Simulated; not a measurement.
All-electron atom: Lu59+ in [Ne] 3s2 (the NIST ground configuration).

Method: scalar-relativistic Kohn-Sham, BLYP, spin-polarised, spherical densities, finite nucleus; Fermi nuclear charge, rms radius 5.37 fm; computed with a radial shooting solver on a logarithmic mesh with Libxc functionals.

Energy parts (eV):
| part | energy |
|---|---|
| total | -287429.70 |
| kinetic | 322020.59 |
| electron-nucleus | -630080.00 |
| Hartree | 24391.60 |
| exchange-correlation | -3761.89 |

Orbitals (lengths in bohr, moments of r in powers of bohr):
orbital,occ.,eigenvalue (eV),<r>
1s,2,-68085.09,0.01931
2s,2,-15357.95,0.08067
2p,6,-14108.45,0.07162
3s,2,-6295.933,0.1933

The highest occupied level is 3s at -6295.9 eV. The electron density at the nucleus is 1.181e+06 e/bohr^3 (large components only).

Run on one thread of a shared host, so times are rough (Arm Neoverse N1): 0.13 s of CPU time, 0.13 s wall, 14 iterations on 2189 mesh points.
